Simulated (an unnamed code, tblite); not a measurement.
Removing an electron: (Me2Ga-mu-Br)2 (C₄H₁₂Br₂Ga₂). The state is a singlet with charge 0. Geometry: r2SCAN-D4/def2-SVP. The unnamed code, gas phase; energy differences of separate SCF runs; the oxidised species was run as a doublet alone.

```xyz
20

Ga   -1.471   -0.939   -0.195
C    -1.145   -2.847    0.078
C    -3.026    0.163   -0.628
Br    0.352   -0.178   -1.804
Ga    1.466    0.947    0.193
C     2.999   -0.185    0.627
C     1.177    2.861   -0.075
Br   -0.375    0.214    1.796
H    -1.761   -3.229    0.908
H    -1.396   -3.415   -0.832
H    -0.087   -3.023    0.319
H    -3.803    0.056    0.146
H    -3.456   -0.140   -1.596
H    -2.738    1.222   -0.689
H     3.429    0.103    1.599
H     3.782   -0.087   -0.143
H     2.692   -1.240    0.679
H     0.120    3.059   -0.305
H     1.448    3.423    0.833
H     1.793    3.231   -0.910
```

The xTB rows come from tblite. B3LYP takes the VWN-RPA correlation.

(1) Estimate orbital energies and vertical ionisation energies at: GFN1-xTB; GFN2-xTB; PBE-D4/def2-TZVP; B3LYP-D4/def2-TZVP; PBE0-D4/def2-TZVP.

Answers

(1) 
| level | −HOMO (eV) | vertical IE (eV) | −LUMO (eV) | HOMO–LUMO gap (eV) |
| --- | --- | --- | --- | --- |
| GFN1-xTB | 10.84 | 12.99 | 5.64 | 5.20 |
| GFN2-xTB | 10.98 | 13.11 | 5.81 | 5.17 |
| PBE-D4/def2-TZVP | 6.38 | 8.55 | 0.86 | 5.52 |
| B3LYP-D4/def2-TZVP | 7.36 | 9.03 | 0.23 | 7.13 |
| PBE0-D4/def2-TZVP | 7.59 | 9.09 | -0.02 | 7.61 |

  Raw xTB energy differences between charge states are shifted by several eV; the methods need an empirical correction for them.

Wall-clock times with 20 atoms in the input: PBE-D4/def2-TZVP single point in the unnamed code (2 runs), 10 to 19 s each on 4 threads; B3LYP-D4/def2-TZVP single point in the unnamed code (2 runs), 27 to 45 s each on 4 threads; PBE0-D4/def2-TZVP single point in the unnamed code (2 runs), 45 to 53 s each on 4 threads. They ran on Arm Neoverse V2. The hosts were shared with other jobs. The unnamed code was a development build.
